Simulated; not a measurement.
Reactions of `NB(O)CF`.

Program: an electronic-structure code. Geometries: PBE0-D4/def2-TZVP. ΔE: electronic, gas phase. CCSD(T)/CBS adds triple-zeta CCSD(T) − MP2 to the extrapolated MP2 energy (def2 sets, frozen cores). This one scheme is used for every species. One conformer a species, not always the lowest.

**Question.** Order these by ΔE at CCSD(T)/CBS, lowest first. (An estimate is asked.)
A. `NB(O)CF` + NH₃ → `NCB(N)O` + H–F
B. `NB(O)CF` + H₂ → `NBCF` + H₂O
C. `NB(O)CF` + SiH₄ → `NB([SiH3])CF` + H₂O
D. `NB(O)CF` + `C=CCCl` → `NB(Cl)CF` + `C=CCO`
E. `NB(O)CF` + `C=C` → `C=CB(N)CF` + H₂O
F. `NB(O)CF` → `[CH]F` + `NBO`
G. `NB(O)CF` → `BNC(O)F`
H. `NB(O)CF` + `C=N` → `C=NB(N)O` + `CF`

**Answer.** H (-10.9 kcal/mol), A (-5.6 kcal/mol), D (+14.7 kcal/mol), B (+19.7 kcal/mol), E (+25.1 kcal/mol), C (+28.4 kcal/mol), G (+44.8 kcal/mol), F (+94.5 kcal/mol).

Largest T1 diagnostic: 0.018, for `[CH]F`.

Wall-clock times of runs on species here: PBE0-D4/def2-TZVP relaxation (20 runs), 0.15 to 73 s each. They ran on 2 to 4 threads of various AMD EPYC and Arm Neoverse processors (where recorded). Some shared hosts; development build.
